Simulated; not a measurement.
Ionisation ladder of actinium, from Ac I to Ac XXII. Each ion is in the ground configuration listed by NIST, and IE = E(next ion) - E(this ion). All-electron calculation, scalar-relativistic Kohn-Sham, PBEsol, spin-polarised, spherical densities, finite nucleus; open shells are filled with parallel spins first (spin-orbit coupling, left out, can overturn this in heavy ions); Fermi nuclear charge, rms radius 5.6697 fm. Program: a radial shooting solver on a logarithmic mesh with Libxc functionals.

species        configuration  E (hartree)  IE, Delta-SCF (eV)  -e(HOMO) (eV)     HOMO  <r> HOMO (bohr)  IE, NIST (eV)       kind  error (eV)
Ac I            [Rn] 6d1 7s2  -25685.0599               5.268          2.467    6d up             3.51          5.380       exp.      -0.112
Ac II               [Rn] 7s2  -25684.8663              11.744          9.311       7s             3.92          11.75  semi-emp.      -0.006
Ac III              [Rn] 7s1  -25684.4347              17.665         15.059    7s up             3.67          17.44  semi-emp.      +0.229
Ac IV                   [Rn]  -25683.7855              46.662         41.295       6p             1.92             45  semi-emp.      +1.862
Ac V                [Hg] 6p5  -25682.0707              57.644         52.139  6p down             1.87             55     theory      +2.644
Ac VI               [Hg] 6p4  -25679.9524              68.817         63.247  6p down             1.82             67     theory      +1.817
Ac VII              [Hg] 6p3  -25677.4234              83.741         77.704    6p up             1.78             79     theory      +4.741
Ac VIII             [Hg] 6p2  -25674.3460              96.018         89.910    6p up             1.74             99     theory      -2.882
Ac IX               [Hg] 6p1  -25670.8174              108.35         102.25    6p up             1.70            114     theory        -5.5
Ac X                    [Hg]  -25666.8354              147.78         140.65       6s             1.46            144     theory        +3.9
Ac XI     [Xe] 4f14 5d10 6s1  -25661.4047              163.90         156.63    6s up             1.44            161     theory        +2.8
Ac XII        [Xe] 4f14 5d10  -25655.3815              236.32         224.98       5d            0.927            233     theory        +3.3
Ac XIII        [Xe] 4f14 5d9  -25646.6967              259.54         248.00  5d down            0.914            255     theory        +4.5
Ac XIV         [Xe] 4f14 5d8  -25637.1586              283.16         271.45  5d down            0.901            279     theory        +4.2
Ac XV          [Xe] 4f14 5d7  -25626.7525              307.13         295.26  5d down            0.889            305     theory        +2.1
Ac XVI         [Xe] 4f14 5d6  -25615.4656              331.38         319.40  5d down            0.878            330     theory        +1.4
Ac XVII        [Xe] 4f14 5d5  -25603.2875              363.04         350.49    5d up            0.866            355     theory        +8.0
Ac XVIII       [Xe] 4f14 5d4  -25589.9461              388.76         376.05    5d up            0.856            390     theory        -1.2
Ac XIX         [Xe] 4f14 5d3  -25575.6595              414.81         401.96    5d up            0.846            416     theory        -1.2
Ac XX          [Xe] 4f14 5d2  -25560.4157              441.14         428.17    5d up            0.836            444     theory        -2.9
Ac XXI         [Xe] 4f14 5d1  -25544.2041              467.70         454.64    5d up            0.827            470     theory        -2.3
Ac XXII            [Xe] 4f14  -25527.0165              605.78         591.47       5p            0.741            610     theory        -4.2

Reference values: NIST Atomic Spectra Database (exp. = measured, semi-emp. = semi-empirical, theory = theoretical value adopted there). Errors are taken from the NIST values before rounding. The ionisation energy per charge of the ion left behind rises most, in proportion, at Ac IV ([Rn]), from 5.888 to 11.666 eV. Against the entries that are not theoretical the mean signed error is +0.8 % and the largest +4.2 %. Open shells are spherical and high-spin; term and fine-structure splittings are not resolved. Spin-orbit splitting is averaged out at the scalar-relativistic level.

Cost: 23 timed runs behind this took 0.22 to 0.28 s of wall time each (median 0.25 s), on one thread (processor not recorded).
